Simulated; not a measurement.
System: C2H2B, charge 0, doublet. C2H2B (SMILES [BH]C#C, doublet).
B3LYP-D3(BJ)/def2-TZVP minimum from the program:
```xyz
5

B      0.2892    -1.3538    -0.4047
C      0.0007     0.0021    -0.0070
C     -0.2524     1.1140     0.4334
H     -0.4724     2.0820     0.8149
H      0.5366    -2.0092    -1.3493
```
Charge 0, spin multiplicity 2.

Atomisation energy term by term, kcal/mol (programs: the program). UHF or UKS for unpaired electrons; spin-orbit terms are left out. Correlated methods leave the cores frozen. Rows without X2C or -DK are non-relativistic. CBS(X,Y): correlation extrapolated as X^-3, Hartree-Fock from the larger set (Q,5: extrapolated as (X+1)exp(-9√X)). A bracket is a step between two methods taken in the basis named. '+ core + X2C': CCSD(T) terms for core correlation (cc-pwCVTZ) and scalar relativity (cc-pVTZ-DK). For partners of very few electrons the exact lower level stands in for a higher one. The UHF reference of C2H2B ([BH]C#C, doublet) is spin-contaminated (<S^2> up to 0.18 over the pure value in the sets run).

| term | basis | kcal/mol |
|---|---|---|
| Hartree-Fock | CBS(cc-pVQZ,cc-pV5Z) | 361.61 |
| CCSD correlation | CBS(cc-pVQZ,cc-pV5Z) | 103.77 |
| (T) | CBS(cc-pVQZ,cc-pV5Z) | 10.47 |
| CCSDT(Q) - CCSD(T) | cc-pVTZ | 0.81 |
| core correlation | cc-pwCVTZ | 3.23 |
| scalar relativity | X2C, cc-pVTZ-DK | -0.33 |
| minus zero-point energy | B3LYP-D3(BJ)/def2-TZVP, harmonic | -16.65 |
| sum: D0 |  | 462.9 |

The step beyond CCSD(T) by other levels: CCSDT(Q) in cc-pVDZ 1.06 kcal/mol.
